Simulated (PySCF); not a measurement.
In(H)(OH)2(NH3) (H6InNO2), SMILES N.[InH]([OH])[OH] (of its parts, which are bonded in the computed structure), neutral, multiplicity 1.

Geometry: B3LYP-D3(BJ)/def2-SVP. The structure was generated by enumeration; whether it is a known compound was not checked. The def2 effective core potentials stand for the cores of In; spin–orbit coupling is left out. Other conformers were not sampled.

Level of theory: HF/def2-TZVP (PySCF).

Isolated molecule, no solvent.

- total energy: -397.01389 hartree
- highest occupied level: -11.26 eV
- lowest empty level: 1.79 eV
- orbital gap: 13.04 eV
- dipole moment: 3.20 D
- quadrupole, principal values (traceless, Buckingham form, about the centre of nuclear charge): -13.50, -4.32, 17.82 D·Å
- mean static polarisability: 47.0 bohr³ (6.97 Å³)
- polarisability, principal values: 43.9, 47.6, 49.6 bohr³
